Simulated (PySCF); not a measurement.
Molecule: [Ti(CH3)Cl3] ([Cl][Ti]([CH3])([Cl])[Cl], CH₃Cl₃Ti).

Molfile (atoms numbered from 1):
```
CH3Cl3Ti
     RDKit          3D

  8  7  0  0  0  0  0  0  0  0999 V2000
   -1.0655   -0.0758   -0.0503 C   0  0  0  0  0  0  0  0  0  0  0  0
    0.9402    0.0628    0.0180 Ti  0  0  0  0  0  4  0  0  0  0  0  0
    1.6157   -1.3725   -1.4547 Cl  0  0  0  0  0  0  0  0  0  0  0  0
    1.4055    2.1182   -0.4956 Cl  0  0  0  0  0  0  0  0  0  0  0  0
    1.4788   -0.4892    2.0436 Cl  0  0  0  0  0  0  0  0  0  0  0  0
   -1.3395   -1.1163    0.1903 H   0  0  0  0  0  0  0  0  0  0  0  0
   -1.4918    0.6223    0.6879 H   0  0  0  0  0  0  0  0  0  0  0  0
   -1.3870    0.1837   -1.0721 H   0  0  0  0  0  0  0  0  0  0  0  0
  1  2  1  0
  2  3  1  0
  2  4  1  0
  2  5  1  0
  1  6  1  0
  1  7  1  0
  1  8  1  0
M  END
```

Geometry PBE0-D3(BJ)/def2-SVP throughout; GIAO in PySCF 2.14, gas phase, one conformer, non-relativistic; equivalent atoms averaged; basis pcSseg-2.

**Question.** How do the absolute shieldings σ depend on the functional? (ppm; last column core-seconds on shared hosts with different chips, so compare them loosely)

**Answer.** 
```
functional                    kind    C1      Ti2  Cl3/Cl4/Cl5  H6/H7/H8  core-s
        HF            Hartree–Fock  92.4   -876.7        409.8     29.48      29
       LDA                     LDA  80.5  -1520.7         64.2     27.55      43
       PBE                     GGA  88.6  -1426.2        132.6     28.18      50
      BLYP                     GGA  85.1  -1457.4        106.6     28.43      50
      BP86                     GGA  87.2  -1440.4        120.4     28.24      50
      OPBE                     GGA  95.6  -1411.2        184.1     28.21      50
       KT2                     GGA  94.4  -1384.5        173.7     28.21      76
       KT3                     GGA  96.1  -1390.8        192.8     28.45      50
     B97-D                     GGA  87.6  -1504.8        119.6     28.38      50
     B3LYP           global hybrid  81.7  -1449.0        141.7     28.51      41
      PBE0           global hybrid  85.1  -1396.4        180.8     28.36      40
  mPW1PW91           global hybrid  83.9  -1411.0        172.1     28.42      41
      WP04           global hybrid  71.2  -1627.2         85.8     28.79      68
     B97-2           global hybrid  86.2  -1439.1        176.8     28.47      69
 BHandHLYP           global hybrid  80.2  -1322.4        222.2     28.76      70
 CAM-B3LYP  range-separated hybrid  82.5  -1452.6        179.0     28.51     100
   wB97X-D  range-separated hybrid  86.7  -1419.1        200.7     28.55      98
   LC-wPBE  range-separated hybrid  88.1  -1435.9        242.2     28.56     110
```

**Question.** Which nucleus moves most, in ppm?

**Answer.** Ti2 (Ti bonded to C, 3 Cl): from -1627.2 ppm with WP04 to -876.7 ppm with HF. The smallest spread is 1.93 ppm, at H6/H7/H8. Proton shifts span only some 12 ppm, so a few tenths of a ppm matter as much there as several ppm in carbon.

Hardware for the timed runs behind this: one thread of Arm Neoverse N1 or Arm Neoverse V1 (where recorded). Some machines were shared with other jobs.
